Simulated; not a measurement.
Results of a calculation; reference values are marked as such.
The nuclear charge of the curium ion Cm2+ is varied continuously with 94 electrons held in [Rn] 5f8. Code: a radial shooting solver on a logarithmic mesh with Libxc functionals. Model: scalar-relativistic Kohn-Sham, PBEsol, spin-polarised, spherical densities, point nucleus; open shells are filled with parallel spins first (spin-orbit coupling, left out, can overturn this in heavy ions). By the Hellmann-Feynman theorem dE/dZ = E(electron-nucleus)/Z, the electronic potential at the nucleus. The scalar-relativistic energy here is not variational (the density holds large components alone), so the two differ by a part that grows with Z.

| Z | E (hartree) | E(electron-nucleus)/Z (hartree) | HOMO | e(HOMO) (eV) | <r> HOMO (bohr) |
|---|---|---|---|---|---|
| 95 | -30383.0240 | -815.285 | 5f | -3.032 | 1.625 |
| 95.5 | -30798.4870 | -822.823 | 5f | -8.453 | 1.406 |
| 96 | -31217.8672 | -830.395 | 5f | -14.868 | 1.304 |
| 96.5 | -31641.1882 | -838.012 | 5f | -21.999 | 1.233 |
| 97 | -32068.4779 | -845.681 | 5f | -29.732 | 1.178 |

The central difference of E at Z = 96 is -842.701 hartree, to compare with the third column; the second derivative is -15.8 hartree.

Cost: 5 timed runs behind this needed 0.49 to 0.54 s of wall time each (median 0.49 s), on one thread (processor not recorded).
